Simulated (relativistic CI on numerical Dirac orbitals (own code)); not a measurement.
Fm2+: computed level list

Method of calculation: Dirac-Coulomb-Breit CI, KLI orbitals optimised for each configuration, model QED (radiative potential, 1s self-energy scaled to tabulated hydrogen-like ionisation energies), valence Slater integrals scaled by 0.75 (own radial code, finite nucleus).

Configurations in the expansion (outside the closed core [Rn]): 5f¹².

The lowest level is 5f¹² ³H6, with 97 % of that term; Hund's rules for 5f¹² give ³H with J = 6, in agreement.

```csv
No.,Configuration,Term,J,E (eV),%,Next component (%),Landé g
1,5f¹²,³H,6,0.0000,97,3 ¹I,1.161
2,5f¹²,³F,4,0.3653,60,35 ¹G,1.140
3,5f¹²,¹D,2,1.4529,48,37 ³F,0.951
4,5f¹²,³H,5,1.6212,100,,1.032
5,5f¹²,³F,4,2.0153,35,35 ³H,1.017
6,5f¹²,³F,3,2.1205,100,,1.083
7,5f¹²,³P,2,3.1854,55,42 ³F,1.133
8,5f¹²,³P,0,3.2380,78,22 ¹S,
9,5f¹²,³H,4,3.5847,61,34 ¹G,0.890
10,5f¹²,¹I,6,3.6091,97,3 ³H,1.004
11,5f¹²,³P,1,3.9385,100,,1.500
12,5f¹²,¹D,2,4.8160,49,30 ³P,1.080
13,5f¹²,¹S,0,7.6217,78,22 ³P,
```

Energies count from the lowest computed level.

The mean weight of the leading LS term, summed over parents, in these 13 levels is 74 %, and that of the leading jj configuration (from the same eigenvectors) 93 %, so jj coupling describes them better and the LS labels are nominal.

One configuration and one scale for all Slater integrals: terms of lower spin can come out thousands of cm⁻¹ low, and their order can be wrong.

LS names give the leading component of a level, which can be under half, so a name can repeat, a term be missing and a line seem to break the LS rules.

The run behind this took 0.48 s on one thread (processor not recorded).
